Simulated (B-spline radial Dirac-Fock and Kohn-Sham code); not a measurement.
**Compton profile of Cm⁶⁺**

System: Cm⁶⁺ in the configuration [Rn] 5f4.

These are calculated numbers from an atomic code on a B-spline grid; the model is the impulse approximation on Dirac-Fock densities. pz is in atomic units of momentum; subshell profiles are per electron, for a selection of subshells; open shells are spread over both j values by their weights.

```
  pz  J total   J 4p1/2   J 5f5/2   J 6p1/2   J 6p3/2
   0    8.689    0.0672     0.139     0.312     0.350
0.14    8.665    0.0672     0.139     0.312     0.350
 0.2    8.640    0.0672     0.139     0.312     0.349
0.28    8.591    0.0672     0.139     0.311     0.348
 0.4    8.483    0.0672     0.139     0.309     0.344
0.57    8.253    0.0672     0.139     0.300     0.330
0.81    7.781    0.0671     0.139     0.272     0.287
 1.1    7.073    0.0671     0.138     0.215     0.208
 1.6    5.949    0.0667     0.134     0.104    0.0811
 2.3    4.961    0.0655     0.113    0.0288    0.0251
 3.2    3.918    0.0618    0.0723    0.0212    0.0217
 4.6    2.674    0.0509    0.0249   0.00992   0.00629
 6.5    1.955    0.0308   0.00453   0.00235   0.00245
 9.2    1.310    0.0106   0.00203   0.00173   0.00124
  13   0.7420   0.00482   0.00155  0.000331  0.000267
  18   0.4082   0.00398  0.000570  0.000223  0.000203
  26   0.1882  0.000939  8.64e-05  6.39e-05  3.37e-05
  37  0.08027  0.000274  7.48e-06  1.36e-05  1.77e-05
  52  0.03226  0.000222    < 1e-6  1.13e-05  9.97e-06
  74  0.01221  8.53e-05    < 1e-6  4.44e-06  2.40e-06
```

J(0) = 8.689. The 6p3/2 subshell gives the largest part, 16 %.

Mean momentum ⟨p⟩ by subshell (a.u.): 1s1/2 121, 2s1/2 43.0, 2p1/2 55.5, 2p3/2 43.5, 3s1/2 21.1, 3p1/2 25.1, 3p3/2 21.5, 3d3/2 25.8, 3d5/2 24.8, 4s1/2 11.3, 4p1/2 12.8, 4p3/2 11.3, 4d3/2 12.7, 4d5/2 12.3, 4f5/2 13.5, 4f7/2 13.3, 5s1/2 5.79, 5p1/2 6.25, 5p3/2 5.56, 5d3/2 5.71, 5d5/2 5.51, 5f5/2 4.79, 5f7/2 4.70, 6s1/2 2.68, 6p1/2 2.79, 6p3/2 2.46.
